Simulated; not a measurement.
Ionisation ladder of einsteinium, from Es to Es21+. Each ion is in the ground configuration listed by NIST, and IE = E(next ion) - E(this ion). Calculated with a radial shooting solver on a logarithmic mesh with Libxc functionals: Dirac Kohn-Sham, BLYP, spin-unpolarised, spherical densities, finite nucleus; open shells fill j = l - 1/2 first; Fermi nuclear charge, rms radius 5.85 fm (estimated from 0.836 A^(1/3) + 0.57 fm).

| species | configuration | IE, Delta-SCF (eV) | -e(HOMO) (eV) | HOMO | <r> HOMO (bohr) | IE, NIST (eV) | kind | error (eV) |
|---|---|---|---|---|---|---|---|---|
| Es | [Rn] 5f11 7s2 | 6.656 | 3.272 | 5f7/2 | 1.20 | 6.368 | exp. | +0.288 |
| Es+ | [Rn] 5f11 7s1 | 12.595 | 9.515 | 7s1/2 | 3.54 | 12.2 | semi-emp. | +0.395 |
| Es2+ | [Rn] 5f11 | 24.895 | 17.754 | 5f7/2 | 1.17 | 22.7 | semi-emp. | +2.195 |
| Es3+ | [Rn] 5f10 | 40.300 | 32.335 | 5f7/2 | 1.11 | 38.8 | semi-emp. | +1.500 |
| Es4+ | [Rn] 5f9 | 57.130 | 48.499 | 5f7/2 | 1.07 | 54 | theory | +3.030 |
| Es5+ | [Rn] 5f8 | 75.167 | 65.961 | 5f7/2 | 1.03 | 71 | theory | +4.167 |
| Es6+ | [Rn] 5f7 | 94.271 | 84.550 | 5f7/2 | 1.00 | 97 | theory | -2.729 |
| Es7+ | [Rn] 5f6 | 116.83 | 106.52 | 5f5/2 | 0.958 | 113 | theory | +3.9 |
| Es8+ | [Rn] 5f5 | 138.04 | 126.03 | 6p3/2 | 1.43 | 137 | theory | +1.0 |
| Es9+ | [Rn] 5f4 | 141.64 | 143.58 | 6p3/2 | 1.39 | 157 | theory | -15.4 |
| Es10+ | [Hg] 5f7 6p2 | 163.08 | 152.13 | 5f7/2 | 0.955 | 180 | theory | -16.9 |
| Es11+ | [Hg] 5f6 6p2 | 188.19 | 176.72 | 5f5/2 | 0.919 | 206 | theory | -17.8 |
| Es12+ | [Hg] 5f5 6p2 | 211.64 | 199.79 | 5f5/2 | 0.900 | 231 | theory | -19.4 |
| Es13+ | [Hg] 5f4 6p2 | 243.72 | 223.61 | 5f5/2 | 0.882 | 252 | theory | -8.3 |
| Es14+ | [Hg] 5f4 6p1 | 262.79 | 244.57 | 5f5/2 | 0.872 | 270 | theory | -7.2 |
| Es15+ | [Hg] 5f4 | 278.62 | 265.92 | 5f5/2 | 0.863 | 294 | theory | -15.4 |
| Es16+ | [Hg] 5f3 | 304.47 | 291.44 | 5f5/2 | 0.847 | 317 | theory | -12.5 |
| Es17+ | [Hg] 5f2 | 330.97 | 317.61 | 5f5/2 | 0.833 | 342 | theory | -11.0 |
| Es18+ | [Hg] 5f1 | 358.09 | 344.43 | 5f5/2 | 0.819 | 367 | theory | -8.9 |
| Es19+ | [Hg] | 404.75 | 393.93 | 6s1/2 | 1.05 | 398 | theory | +6.8 |
| Es20+ | [Xe] 4f14 5d10 6s1 | 426.60 | 415.61 | 6s1/2 | 1.04 | 421 | theory | +5.6 |
| Es21+ | [Xe] 4f14 5d10 | 575.81 | 560.03 | 5d5/2 | 0.709 | 576 | theory | -0.2 |

Reference values: NIST Atomic Spectra Database (exp. = measured, semi-emp. = semi-empirical, theory = theoretical value adopted there). Errors are taken from the NIST values before rounding. The ionisation energy per charge of the ion left behind rises most, in proportion, at Es2+ ([Rn] 5f11), from 6.298 to 8.298 eV. Against the entries that are not theoretical the mean signed error is +5.3 % and the largest +9.7 %. Spin polarisation and multiplet splitting are left out, so open shells lie too high by an amount that depends on their filling.

Beside tabulated values, note that spin-unpolarised runs miss the spin-polarisation part of the exchange energy of open shells.

Run times: 23 timed runs behind this took 0.14 to 0.2 s of wall time each (median 0.17 s), on one thread (processor not recorded).
